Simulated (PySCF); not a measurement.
A survey of $^{29}$Si NMR shifts

[PySCF 2.14.0 with density-fitted response routines: structure optimised with GFN2-xTB; GIAO PBE0/pcSseg-1 shieldings; equivalent nuclei averaged; one computed conformer; non-relativistic Hamiltonian; no solvent model]

Shieldings were converted by a linear fit to measured shifts: $^{29}$Si: δ = 279.94 − 0.822σ (rms 8.9 ppm, 72 shifts, 25.8 ppm with the 6 outliers that the fit left out vs TMS, solution or neat liquid). Occasional misses reach two or three times the rms, and more in compound classes unlike the fitted ones.

(1) Give the $^{29}$Si shifts of `C[SiH2]NC(C)=O`, `[SiH3]N([SiH3])C1=COCC1`, `C=CC(=C)O[SiH3]`.

(2) Match the shifts -22.4, -36.5, -46.8, -62.2 ppm to `[H]/N=C\C=C1\CCC[SiH2]C1`, `C=C[C@@]1(N2CC2)CC[SiH2]1`, `COC([SiH3])([SiH3])C(F)(F)F`, `C#C[C@@](C)(C[SiH2]C)N=C`.

Answers

(1) 
```csv
compound,environment,δ (ppm)
C[SiH2]NC(C)=O,"silicon bonded to C, N, 2 H",-41.1
[SiH3]N([SiH3])C1=COCC1,"silicon bonded to N, 3 H (×2)",-48.0
C=CC(=C)O[SiH3],"silicon bonded to O, 3 H",-43.1
```

(2) -22.4: C=C[C@@]1(N2CC2)CC[SiH2]1 (silicon bonded to 2 C, 2 H, in a 4-membered ring); -36.5: [H]/N=C\C=C1\CCC[SiH2]C1 (silicon bonded to 2 C, 2 H, in a 6-membered ring); -46.8: C#C[C@@](C)(C[SiH2]C)N=C (silicon bonded to 2 C, 2 H); -62.2: COC([SiH3])([SiH3])C(F)(F)F (silicon bonded to C, 3 H).

Timing: 7 timed runs behind this (PBE0/pcSseg-1 NMR shielding; inputs of 14 to 22 atoms) took 15 s to 2 min of wall time each (median 59 s), on one thread of various Arm Neoverse and Intel Xeon processors (where recorded). Some hosts were shared with other jobs, which can slow a run.
